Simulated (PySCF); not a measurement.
## Inner-shell spinors of the heavy atoms in `F[B-]([Se+](C)C)(F)F`, C₂H₆BF₃Se

Bonds (- single, = double, # triple, : aromatic): C1-Se2 1.935 Å, Se2-C3 1.933 Å, Se2-B4 2.324 Å, B4-F5 1.345 Å, B4-F6 1.355 Å, B4-F7 1.346 Å. C1 carries H8, H9, H10; C3 carries H11, H12, H13. Formal charges: Se2 +1, B4 -1.

Method: core levels at PBE0/pcJ-1 (dyall-v2z on Se), isolated molecule, finite nuclei, PBE0-D3(BJ)/def2-SVP geometry; PySCF 2.14 with density-fitted X2C routines.

Spinor energies are not binding energies: they lack relaxation and carry the functional's self-interaction error, while the splittings of deep shells compare well with spectra.

Task: List the spinor energies −ε of Se2 between 25 eV and 9 keV with their spin–orbit splittings (2c X2C, spin–orbit coupling included (SNSO)).

Result: 
| shell | −ε (eV) | splitting (eV) |
| --- | --- | --- |
| 2s | 1628.4 |  |
| 2p1/2 | 1459.2 | 41.62 |
| 2p3/2 | 1417.5 |  |
| 3s | 223.02 |  |
| 3p1/2 | 164.74 | 5.97 |
| 3p3/2 | 158.78 |  |
| 3d3/2 | 58.36 | 0.90 |
| 3d5/2 | 57.46 |  |

Task: What binding energies does ΔSCF with one localised hole give?

Result: 
```
atom   line  binding energy (eV)  −ε less binding energy (eV)  partner line (eV)
 Se2  3d5/2                62.42                        -4.96        3d3/2 63.32
```

−ε falls short of the binding energy where the functional's self-interaction lifts the orbital by more than relaxation lowers the ion. The partner line adds the orbital splitting. Absolute values are off by a few eV, shifts between compounds are better.

Time and hardware: the PySCF run behind this (13 atoms in its input) took 2.7 min of wall time on one thread of Arm Neoverse V2, with a peak memory of 1.6 GiB. The host was shared, so the time is rough.
